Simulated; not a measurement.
The gradient vanishes at this geometry of [SH2F]+ (point group C2v).

```xyz
4

S     -0.1016     0.0000     0.0000
H     -0.6654     0.0000     1.2168
H     -0.6654     0.0000    -1.2168
F      1.4325     0.0000     0.0000
```
Charge +1, spin multiplicity 1.

### Question
Minimum or saddle, according to frozen-core MP2/def2-TZVP, restricted?

### Answer
First-order saddle, 1302i cm⁻¹. Modes (cm⁻¹): 1302i, 796, 970, 1104, 2672, 2761. The lowest imaginary mode moves mainly H2, H3. Stepping along it and relaxing lowers the energy by 2.00 eV: the bonds are kept, in a shape that is pyramidal, angles summing to 292° (that point against this one: the H–S–H angle smaller by 37°), and the point group is then Cs (minimum).
